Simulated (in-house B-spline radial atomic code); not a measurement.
Inner levels of darmstadtium as electrons are removed. A shift is the extra binding of the orbital against the neutral atom ([Rn] 5f14 6d9 7s1). The density at the nucleus is averaged over the nuclear charge. Computed with an all-electron radial atomic-structure program (B-spline basis): Dirac-Hartree-Fock, average of the configuration, finite nuclei.

```
   ion  configuration  shift of 2p1/2 (eV)  shift of 2p3/2 (eV)  shift of 1s1/2 (eV)  radius of 2p1/2 (bohr)  radius of 2p3/2 (bohr)  radius of 1s1/2 (bohr)  Σ<r²> (bohr²)  change of density at nucleus (bohr⁻³)
 Ds96+   [Ne] 3s2 3p2              10282.7              10068.7              10679.9                0.032258                0.044856                 0.01016        0.06993                                -355630
 Ds97+   [Ne] 3s2 3p1              10587.3                10355              11035.4                0.032232                 0.04481                0.010158       0.055791                                -379118
 Ds98+       [Ne] 3s2              10893.7              10642.8              11393.4                0.032206                0.044763                0.010157       0.041843                                -403006
 Ds99+       [Ne] 3s1              11211.5              10939.2              11758.9                0.032177                0.044712                0.010156       0.029295                                -926606
Ds100+   [He] 2s2 2p6              11530.9              11237.1              12126.8                0.032147                0.044661                0.010155       0.016887                           -1.45721e+06
Ds101+   [He] 2s2 2p5              12168.8              11799.1              12971.3                0.032014                0.044438                0.010149       0.014688                            -1.5421e+06
Ds102+   [He] 2s2 2p4              12811.4                12365              13822.4                0.031881                0.044217                0.010144       0.012532                           -1.62873e+06
```

Cost: 8 timed runs behind this took 0.29 to 2.3 s of wall time each (median 0.41 s), on one thread (processor not recorded).
